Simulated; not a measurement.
C3H7NSe, SMILES `C/N=C\[Se]C` at its PBE0-D4/def2-TZVP geometry, where that method's forces vanish. Charge 0, multiplicity 1.

```xyz
12

C    -1.2790    1.9864    0.2831
N    -0.0704    1.4977    0.8921
C     0.4093    0.4028    0.5155
Se   -0.2911   -0.7593   -0.8414
C     1.0017   -2.1826   -0.5645
H    -1.7614    2.7064    0.9448
H    -1.0423    2.5006   -0.6553
H    -1.9918    1.1802    0.0567
H     1.3301    0.0260    0.9644
H     0.8149   -2.9301   -1.3338
H     2.0130   -1.7962   -0.6788
H     0.8671   -2.6319    0.4173
```

What forces (eV/Å) does PBE-D4/def2-TZVPP give on these atoms in the Gaussian-basis code of the program? (Estimate.)

The program gave:
```
C1  -0.026  0.071  0.037
N2  -0.121  0.681  0.375
C3   0.316 -0.467 -0.075
Se4 -0.350 -0.012 -0.325
C5   0.074 -0.090  0.015
H6  -0.119  0.164  0.122
H7   0.030  0.108 -0.200
H8  -0.162 -0.178 -0.062
H9   0.201 -0.105  0.084
H10 -0.031 -0.149 -0.147
H11  0.205  0.072 -0.017
H12 -0.019 -0.095  0.194
```

Wall-clock times of runs on this molecule (12 atoms): PBE-D4/def2-TZVPP single point, 1.2 s; PBE0-D4/def2-TZVPP single point, 1.4 s; PBE0-D4/def2-TZVP relaxation, 37 s. They ran on 4 threads of AMD EPYC 9R45. The hosts were shared, and the program was a development build.
